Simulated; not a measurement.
Program: an electronic-structure code. Geometries: PBE0-D4/def2-TZVP. ΔE: electronic, gas phase. CBS: MP2 limit from def2 TZ/QZ plus the TZ coupled-cluster correction, frozen cores. This one scheme is used for every species. Functionals use def2-TZVPP. B3LYP here is the variant with VWN-RPA as its local correlation; programs differ in this. For Ga outer-core shells are correlated without core-valence functions, which leaves a few kJ/mol of doubt a bond. Scalar relativity is left out up to krypton. One conformer a species, not always the lowest.

Consider the ligand exchange at a Ga–O bond: `C[O][Ga]([F])[F]` + H₂S → `[F][Ga]([F])[SH]` + CH₃OH.

Problem. Is it downhill or uphill in electronic energy at CCSD(T)/CBS, and by how much? (An estimate is asked.)

Solution. Computed: Downhill: ΔE = -0.45 eV.

Problem. What do these levels give: LDA (SPW92), PBE-D4, B3LYP-D4, CAM-B3LYP-D4, ωB97M-V, BLYP, PBE0, CAM-B3LYP, RPA@PBE/def2-TZVPP, HF/def2-SVP, SCS-MP2/def2-QZVPP, CCSD/CBS(def2)? (An estimate is asked.)

Solution. The program gave: LDA (SPW92) -0.51, PBE-D4 -0.52, B3LYP-D4 -0.46, CAM-B3LYP-D4 -0.42, ωB97M-V -0.48, BLYP -0.45, PBE0 -0.55, CAM-B3LYP -0.42, RPA@PBE/def2-TZVPP -0.35, HF/def2-SVP -0.40, SCS-MP2/def2-QZVPP -0.39, CCSD/CBS(def2) -0.45 eV.

Largest T1 diagnostic among the species: 0.014.

Leaving LDA and LC-ωPBE aside and taking each functional with its dispersion term where it has one, the values, not all of them listed here, spread over 0.12 eV, from HSE06-D4 to CAM-B3LYP-D4. At CCSD(T), def2-SVP lies +0.12 eV from the extrapolated value and def2-TZVPP +0.06 eV. In def2-TZVPP, CCSD(T) changes the Hartree–Fock value by +0.04 eV (the triples alone add −0.00 eV) and MP2 changes it by +0.04 eV.

Wall-clock times of runs on species here (3 to 8 atoms): PBE-D4/def2-TZVPP single point (4 runs), 0.2 to 7 s each on 2 to 4 threads; CAM-B3LYP-D4/def2-TZVPP single point (4 runs), 0.25 to 9 s each on 2 to 4 threads; HSE06-D4/def2-TZVPP single point, 2.2 s on 2 threads; LC-wPBE/def2-TZVPP single point, 6.5 s on 4 threads; CCSD(T)/def2-TZVPP single point (4 runs), 0.3 s to 3.3 min each on 2 to 4 threads; CCSD(T)/def2-QZVPP single point (2 runs), 8 to 87 s each on 2 threads. The processor wasn't recorded. The program was a development build.
